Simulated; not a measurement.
The potassium ion K+, 18 electrons, occupied as [Ar] (the NIST ground configuration).

Method: Dirac Kohn-Sham, XLYP, spin-unpolarised, spherical densities, finite nucleus; Fermi nuclear charge, rms radius 3.4349 fm; computed with a radial shooting solver on a logarithmic mesh with Libxc functionals.

Energy parts (eV):
| part | energy |
|---|---|
| total | -16389.701 |
| kinetic | 16504.466 |
| electron-nucleus | -38900.729 |
| Hartree | 6922.040 |
| exchange-correlation | -915.479 |

Orbitals (lengths in bohr, moments of r in powers of bohr):
| orbital | occ. | eigenvalue (eV) | <1/r> | small-component weight |
|---|---|---|---|---|
| 1s1/2 | 2 | -3530.657 | 18.72 | 4.60e-03 |
| 2s1/2 | 2 | -359.6081 | 3.805 | 7.55e-04 |
| 2p1/2 | 2 | -288.4143 | 3.727 | 7.34e-04 |
| 2p3/2 | 4 | -285.5160 | 3.692 | 7.28e-04 |
| 3s1/2 | 2 | -41.3101 | 1.104 | 1.37e-04 |
| 3p1/2 | 2 | -24.9582 | 0.9650 | 1.10e-04 |
| 3p3/2 | 4 | -24.6868 | 0.9579 | 1.09e-04 |

The highest occupied level is 3p3/2 at -24.687 eV. The electron density at the nucleus is 5195 e/bohr^3. Summed over all electrons, <r^2> = 19.59 bohr^2, which gives a Langevin (diamagnetic) susceptibility term of -15.5 x 10^-6 cm^3/mol. The density falls to 0.001 e/bohr^3 at r = 3.33 bohr.

Run time: the calculation behind this took 0.09 s of wall time on one thread (processor not recorded).
